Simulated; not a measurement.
F5Mo, doublet, geometry from GFN2-xTB (such geometries of metal compounds can be far from the true shape) (the multiplicity is a formal guess) (all electrons, no relativity); HF/3-21G.

This input is right and runs as meant.

The program was given this input:
Input:
```yaml
crystal:
  periodic: [false, false, false]
  atoms:
    - {symbol: Mo, position_ang: [0.02633584, -0.02156110, 0.09042112]}
    - {symbol: F, position_ang: [0.49885408, -0.40841101, 1.71275931]}
    - {symbol: F, position_ang: [-1.40984929, 0.59651184, -0.90024484]}
    - {symbol: F, position_ang: [0.97478526, 1.40967311, 0.28674227]}
    - {symbol: F, position_ang: [0.66843933, 0.01047927, -1.64530278]}
    - {symbol: F, position_ang: [-0.85512995, -1.50763472, 0.12408079]}
basis:
  gaussian:
    orbitals: 3-21G.json
hamiltonian:
  xc: hf
magnetization: {spin_polarized: true, initial_magnetization: 1}
```
The basis file holds 3-21G in the JSON format of the Basis Set Exchange.

It converges to -4451.28622 Eh.

Edit:
```diff
-    - {symbol: F, position_ang: [0.97478526, 1.40967311, 0.28674227]}
+    - {symbol: F, position_ang: [0.31087067, 0.40780916, 0.14931746]}
```

Problem. What does the program do after this edit?

Solution. Two atoms were placed far too close. The run ends without an error, but with the wrong result: -4423.27897 Eh against -4451.28622 Eh for the correct input (28.01 Eh). Signs: <S^2> 0.79 in place of 0.76.

Edit:
```diff
   atoms:
-    - {symbol: Mo, position_ang: [0.02633584, -0.02156110, 0.09042112]}
+    - {symbol: Mo, position: [0.02633584, -0.02156110, 0.09042112]}
```

Problem. Predict the outcome of the edited job.

Solution. position was typed without its unit. The program stops before any SCF cycle: `Error: invalid value for 'crystal.atoms': an atom of a molecule in open space has symbol and position_ang alone`.

Edit:
```diff
 crystal:
-  periodic: [false, false, false]
+  periodic: [true, true, true]
   atoms:
```

Problem. What happens when this is run?

Solution. periodic was left true beside a Gaussian basis. The program stops before any SCF cycle: `Error: YAML parse error: error: line 2 column 3: crystal: missing field 'lattice' (a structure is typed as 'lattice' and 'atoms', a molecule's as 'atoms' in Å alone, or read from a run's directory, 'checkpoint')`.
